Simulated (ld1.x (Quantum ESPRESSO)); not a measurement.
Pseudopotential generation for astatine: TM, PBEsol, scalar-relativistic.

ld1.x (Quantum ESPRESSO) 7.5 input, shortened:

```
&input
   title='At', zed=85., rel=1, dft='PBESOL', iswitch=3,
   config='[Xe] 4f14 5d10 6s1.5 6p5.5 6d-2'
 /
 &inputp
   pseudotype=2, tm=.true., lloc=-1, rcloc=1.45,
   nlcc=.true., rcore=0.75
 /
3
6S  1  0   1.50   0.00  1.30  1.30  0.0
6P  2  1   5.50   0.00  1.80  1.80  0.0
6D  3  2  -2.00   0.40  1.50  1.50  0.0
 &test
   configts(1)='6s1.5 6p5.5'
 /
```

All-electron outer shells of the reference configuration (PBEsol, scalar-relativistic, ld1.x):

```csv
shell,level (eV),outermost node (bohr),outermost maximum (bohr)
5p,-117.62,0.46,0.81
5d,-40.38,0.49,0.97
6s,-19.91,0.93,1.70
6p,-7.01,1.07,2.16
```

Problem. Estimate the cutoffs (Ry, on a coarse ladder) from which the occupation-weighted sum of valence levels, in a spherical-Bessel basis at the reference potential, stays within 10 and 1 mRy of its value at 400 Ry.

Solution. 140 Ry and 230 Ry.

Problem. What does a ghost test show?

Solution. Ghost states, extra bound levels that the all-electron valence spectrum of the same l lacks: s at -103.8 eV, p at -37.2 eV, d at -34.7 eV. A true bound ghost makes a file unfit for plane-wave use. The logarithmic derivative shows an extra or strongly shifted pseudo pole above the reference energy (d near 0.70 Ry).

Problem. Which valence shell sets the plane-wave cutoff?

Solution. 6s: its level needs 200 Ry to come within 1 mRy, against 50 Ry for 6p.

Problem. Tests: 6s2 6p5; 6s2 6p4; 6s2 6p3; 6s2 6p1; 6s1 6p5; 6s2 6p2; 6s2 6p4.5. Which has the largest error in its energy relative to the reference configuration, and how large is it?

Solution. 6s2 6p1, with -330 meV (all-electron minus pseudo) on +87.74 eV.

The calculation behind this took 4.3 s on one thread (processor not recorded).
